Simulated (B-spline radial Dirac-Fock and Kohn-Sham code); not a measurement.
Auger decay of the 3d5/2 hole in Mc

System: atomic moscovium in the configuration [Rn] 5f14 6d10 7s2 7p3 (predicted ground configuration).

Input of the calculation (task.json; shells as n, l, electrons):

```json
{"items": [{
  "Z": 115,
  "q": 0,
  "cfg": [[1, 0, 2], [2, 0, 2], [2, 1, 6], [3, 0, 2], [3, 1, 6], [3, 2, 10], [4, 0, 2], [4, 1, 6], [4, 2, 10], [4, 3, 14], [5, 0, 2], [5, 1, 6], [5, 2, 10], [5, 3, 14], [6, 0, 2], [6, 1, 6], [6, 2, 10], [7, 0, 2], [7, 1, 3]],
  "A": 290,
  "rrms": 6.1036,
  "do": ["binding", "quiet", "decay"],
  "holes": ["K", "L1", "L2", "L3", "M1", "M2", "M3", "M4", "M5", "N1", "N2", "N3", "N4", "N5", "N6", "N7"]
}]}
```

Launch: `python xray_run.py task.json out`

The computed values come from a B-spline atomic structure program: a relativistic independent-particle model: LDA orbitals of the hole state, radiative multipoles to third order, Auger rates from the Coulomb interaction with a continuum orbital, Dirac-Fock energies. Kinetic energies are configuration averages from the vacuum level; the two-hole energies are estimated from single-hole states.

```tsv
transition	kinetic energy (eV)	width (meV)	share (%)
M5-N1N5	1503.1	179	2.9
M5-N2N5	1763.7	168	2.8
M5-N1N7	2073.2	130	2.1
M5-N2N7	2334.8	125	2.0
M5-N3N5	2655.0	213	3.5
M5-N4N5	3056.3	315	5.2
M5-N5N5	3196.6	335	5.5
M5-N4N7	3628.6	193	3.2
M5-N5N6	3728.0	315	5.2
M5-N5N7	3771.6	507	8.3
M5-N6N7	4299.0	955	15.7
M5-N7N7	4341.2	641	10.5
M5-N5O5	4589.7	134	2.2
M5-N6O7	5349.0	126	2.1
M5-N7O6	5380.9	163	2.7
M5-N7O7	5389.7	197	3.2
```

The listed channels hold 77 % of the non-radiative rate. Summed by principal shells, of 6.10 eV in all: MNN 70.3 %, MNO 24.8 %, MNP 2.2 %, MOO 2.2 %, MOP 0.4 %.
